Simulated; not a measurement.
Compare A (`COBBr`) with its isomer B (`OBCBr`).

Gas-phase electronic energies from the program, PBE0-D4/def2-TZVP geometries. CCSD(T)/CBS adds triple-zeta CCSD(T) − MP2 to the extrapolated MP2 energy (def2 sets, frozen cores). DFT in def2-TZVPP. B3LYP here is the variant with VWN-RPA as its local correlation; programs differ in this. For Br outer-core shells are correlated without core-valence functions, which leaves a few kJ/mol of doubt a bond. Scalar relativity is left out up to krypton. One conformer a species, not always the lowest.

A:

Z-matrix (Å, degrees):
```
C
O 1 1.418
H 1 1.091 2 108.6
H 1 1.093 2 111.4 3 120.8
H 1 1.091 2 108.5 3 -118.4
B 2 1.331 1 121.9 3 -120.3
Br 6 1.919 2 118.2 1 180.0
H 6 1.195 2 123.2 1 -0.0
```

B:

```xyz
8

O     0.958    0.056   -1.322
B     0.280   -0.481   -0.284
C    -0.793    0.411    0.432
Br    0.143    0.895    2.085
H     1.635   -0.525   -1.677
H     0.508   -1.598    0.093
H    -1.698   -0.103    0.745
H    -1.033    1.345   -0.072
```

(1) Which isomer does CCSD(T)/CBS put lower? Give the gap. (Best estimate.)

(2) Give E(B) − E(A) in kJ/mol with PBE0-D4, CCSD(T)/def2-SVP, B3LYP-D4, BLYP-D4, CCSD(T)/def2-TZVPP, HF/def2-TZVPP, B2PLYP. (Estimate.)

(3) Does the order hold for the free energy at 298.15 K (harmonic terms from PBE0-D4)? (Estimate.)

Largest T1 diagnostic: 0.011.

## Answers

(1) The program gave: A, by 39.5 kJ/mol.

(2) The program gave: PBE0-D4 40.2, CCSD(T)/def2-SVP 55.5, B3LYP-D4 41.9, BLYP-D4 40.5, CCSD(T)/def2-TZVPP 40.1, HF/def2-TZVPP 50.6, B2PLYP 42.7. None reverses the order clearly.

(3) Computed: Yes: G(B) − G(A) = +38.3 kJ/mol, for one conformer each.

Leaving LDA and LC-ωPBE aside and taking each functional with its dispersion term where it has one, the values, not all of them listed here, spread over 7.3 kJ/mol, from revPBE-D4 to CAM-B3LYP-D4. At CCSD(T), def2-SVP lies +16.0 kJ/mol from the extrapolated value and def2-TZVPP +0.6 kJ/mol.

Wall-clock times of runs on species here (8 atoms): revPBE-D4/def2-TZVPP single point (2 runs), 1 to 1.9 s each; PBE-D4/def2-TZVPP single point (2 runs), 1.1 to 2.2 s each; CAM-B3LYP-D4/def2-TZVPP single point (2 runs), 1.6 to 3.4 s each; B3LYP-D4/def2-TZVPP single point (2 runs), 1.9 to 4.4 s each; PBE0-D4/def2-TZVP relaxation (2 runs), 11 to 26 s each; PBE0-D4/def2-TZVP vibrational analysis (2 runs), 51 s to 1.7 min each. They ran on 2 threads of AMD EPYC 7R13 (where recorded). Some hosts were shared, so the times are rough. The program was a development build.
